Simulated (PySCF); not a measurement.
Someone meant to run BLYP/3-21G (PySCF) on C2H6N (SMILES [CH2]CN), doublet, at a GFN2-xTB geometry.

PySCF was given this input:
```python
from pyscf import gto, scf, dft

mol = gto.Mole()
mol.atom = '''
    C     1.23751548    0.19939039   -0.32137329
    C     0.07136146   -0.37561144    0.36478766
    N    -1.18022466    0.14452210   -0.15164343
    H     2.22429519   -0.11624055   -0.04925947
    H     1.10520449    0.90202772   -1.11776832
    H     0.18451177   -0.22258751    1.46245244
    H     0.04976662   -1.47072103    0.22913017
    H    -1.18951019    1.15734169   -0.10872921
    H    -1.96595694   -0.20414861    0.38519221
'''
mol.basis = '3-21g'
mol.verbose = 3
mol.build()

mf = dft.UKS(mol)
mf.xc = 'blyp'
mf.kernel()
```

What the program printed (banner, timings and long lists left out):

```
Traceback (most recent call last):
  File "input.py", line 17, in <module>
  File "site-packages/pyscf/gto/mole.py", line 2604, in build
  File "site-packages/pyscf/gto/mole.py", line 2392, in nelec
RuntimeError: Electron number 25 and spin 0 are not consistent
Note mol.spin = 2S = Nalpha - Nbeta, not 2S+1
```

Question: Find the mistake and give the fix.

Answer: spin was left out for an open shell. The run stops with an error: `RuntimeError: Electron number 25 and spin 0 are not consistent`. Mend: spin=1.
```diff
 mol.basis = '3-21g'
+mol.spin = 1
 mol.build()
```
The mended run converges to -133.67200 Eh.
